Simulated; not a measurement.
`[CH3][Mo](=[O])(=[O])[F]` + NH₃ → `[CH3][Mo]([NH2])(=[O])=[O]` + H–F  (ligand exchange at a Mo–F bond)

Program: an electronic-structure code. Geometries: PBE0-D4/def2-TZVP. ΔE: electronic, gas phase. CBS: MP2 limit from def2 TZ/QZ plus the TZ coupled-cluster correction, frozen cores. This one scheme is used for every species. Functionals use def2-TZVPP. HSE06 is defined as in plane-wave codes. Elements past krypton have def2 core potentials. For Mo outer-core shells are correlated without core-valence functions, which leaves a few kJ/mol of doubt a bond. One conformer a species, not always the lowest.

Question: Is it downhill or uphill in electronic energy at CCSD(T)/CBS, and by how much? (Estimate.)

Answer: The calculation gave: Uphill: ΔE = +42.6 kJ/mol.

Question: What do these levels give: PBE-D4, r2SCAN-D4, HSE06-D4, ωB97X-V, ωB97M-V, PBE, r2SCAN, r2SCAN0, BHLYP, CAM-B3LYP, MP2/def2-SVP, MP2/CBS(def2)? (An estimate is asked.)

Answer: the program gave: PBE-D4 52.7, r2SCAN-D4 58.6, HSE06-D4 48.1, ωB97X-V 57.6, ωB97M-V 53.5, PBE 57.2, r2SCAN 59.9, r2SCAN0 53.4, BHLYP 55.9, CAM-B3LYP 59.1, MP2/def2-SVP 49.2, MP2/CBS(def2) 40.4 kJ/mol.

Largest T1 diagnostic among the species: 0.025, so the coupled-cluster value is less sure than usual.

From r2SCAN to r2SCAN0 (25 % exact exchange), in def2-TZVPP and without D4, ΔE moves by −6.4 kJ/mol. Leaving LDA and LC-ωPBE aside and taking each functional with its dispersion term where it has one, the values, not all of them listed here, spread over 18.3 kJ/mol, from PBE-QIDH to B97M-V. LDA lies −11.8 kJ/mol from PBE without D4. In def2-TZVPP, CCSD(T) changes the Hartree–Fock value by −16.3 kJ/mol (the triples alone add −2.0 kJ/mol) and MP2 changes it by −18.5 kJ/mol.

Wall-clock times of runs on species here (2 to 10 atoms): LC-wPBE/def2-TZVPP single point, 0.75 s on 2 threads; r2SCAN-D4/def2-TZVPP single point (4 runs), 0.5 to 4.5 s each on 2 to 4 threads; wB97M-V/def2-TZVPP single point (4 runs), 0.55 to 9.5 s each on 2 to 4 threads; CCSD(T)/def2-TZVPP single point (4 runs), 0.25 s to 3.4 min each on 2 to 4 threads. They ran on various AMD EPYC and Arm Neoverse processors (where recorded). Some hosts were shared, and the program was a development build.
